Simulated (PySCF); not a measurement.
**Atomic charges by several schemes**

Species: C₅H₁₀OSi.
Structure used (PBE0-D3(BJ)/def2-SVP), in Å, numbered top down from 1:
```xyz
17
C5H10OSi angstrom
C     -0.6064   -1.9370    0.1140
C     -0.1928   -0.6587    0.0751
O     -0.9980    0.4117   -0.1256
C     -2.3678    0.1941   -0.3028
C      1.2134   -0.2340    0.2335
C      1.5141    1.0680    1.0034
Si     1.9369    1.1662   -0.7995
H      0.1223   -2.7267    0.2948
H     -1.6447   -2.2305   -0.0376
H     -2.8329    1.1790   -0.4378
H     -2.8155   -0.3015    0.5767
H     -2.5675   -0.4259   -1.1946
H      1.8913   -1.0672    0.4428
H      0.6279    1.6165    1.3387
H      2.3067    1.0149    1.7568
H      3.3584    1.0451   -1.2115
H      1.0680    1.9322   -1.7229
```

Density: PBE0/pcSseg-1 (PySCF); schemes: Mulliken, IAO, Hirshfeld and ESP-fitted. One conformer (not necessarily the lowest) at the PBE0-D3(BJ)/def2-SVP geometry, without solvent, vibrations or thermal averaging.

**Question.** Give the atomic charges in each scheme.

**Answer.** In e:

| atom | environment | Mulliken | IAO | Hirshfeld | ESP-fitted |
| --- | --- | --- | --- | --- | --- |
| C1 | terminal =CH2 carbon | -0.208 | -0.450 | -0.174 | -0.778 |
| C2 | vinylic carbon bearing oxygen | +0.170 | +0.222 | +0.072 | +0.394 |
| O3 | ether oxygen | -0.494 | -0.334 | -0.087 | -0.132 |
| C4 | methoxy carbon | -0.043 | -0.199 | -0.030 | -0.280 |
| C5 | sp3 carbon bound to silicon | -0.439 | -0.360 | -0.118 | -0.317 |
| C6 | sp3 carbon bound to silicon | -0.401 | -0.522 | -0.169 | -0.412 |
| Si7 | SiH2 silicon | +0.510 | +0.633 | +0.291 | +0.126 |
| H8 | vinylic hydrogen | +0.116 | +0.151 | +0.038 | +0.230 |
| H9 | vinylic hydrogen | +0.111 | +0.142 | +0.032 | +0.243 |
| H10 | methyl hydrogen | +0.130 | +0.159 | +0.054 | +0.138 |
| H11 | methyl hydrogen | +0.111 | +0.133 | +0.042 | +0.131 |
| H12 | methyl hydrogen | +0.110 | +0.133 | +0.043 | +0.124 |
| H13 | methine hydrogen | +0.139 | +0.158 | +0.049 | +0.197 |
| H14 | methylene hydrogen | +0.162 | +0.165 | +0.040 | +0.150 |
| H15 | methylene hydrogen | +0.155 | +0.156 | +0.045 | +0.178 |
| H16 | Si–H hydrogen | -0.073 | -0.100 | -0.066 | +0.001 |
| H17 | Si–H hydrogen | -0.056 | -0.087 | -0.061 | +0.008 |

Mean size of the charges over all atoms: IAO 0.242 e, ESP-fitted 0.226 e, Mulliken 0.202 e, Hirshfeld 0.083 e. Each set sums to the total charge, 0, to within 0.001 e. The Hirshfeld scheme weights the molecular density at each point by an atom's share of the summed free-atom densities.

Lowest charge. The schemes don't all agree: Mulliken O3 (-0.494); IAO C6 (-0.522); Hirshfeld C1 (-0.174); ESP-fitted C1 (-0.778).

Highest charge. The schemes don't all agree: Mulliken Si7 (+0.510); IAO Si7 (+0.633); Hirshfeld Si7 (+0.291); ESP-fitted C2 (+0.394).

**Question.** Sum the charges by element, for elements with more than one atom.

**Answer.** 
```csv
element,atoms,Mulliken,IAO,Hirshfeld,ESP-fitted
C,5,-0.920,-1.309,-0.420,-1.393
H,10,+0.904,+1.010,+0.217,+1.400
```

**Question.** How many electrons does the Mulliken scheme count on C1?

**Answer.** Z − q = 6 − (-0.208) = 6.208.

**Question.** How closely do the schemes follow one another over all atoms?

**Answer.** Correlation coefficient and root-mean-square difference: IAO with Hirshfeld 0.97, 0.185 e; Mulliken with IAO 0.95, 0.095 e; Mulliken with Hirshfeld 0.90, 0.161 e; IAO with ESP-fitted 0.82, 0.171 e; Hirshfeld with ESP-fitted 0.74, 0.220 e; Mulliken with ESP-fitted 0.69, 0.213 e.

These values come from a run that also computed NMR shieldings. The run took 40 s (grids of density and orbitals included) on Arm Neoverse V1, one thread (shared host), and the process peaked at 0.98 GiB of memory.
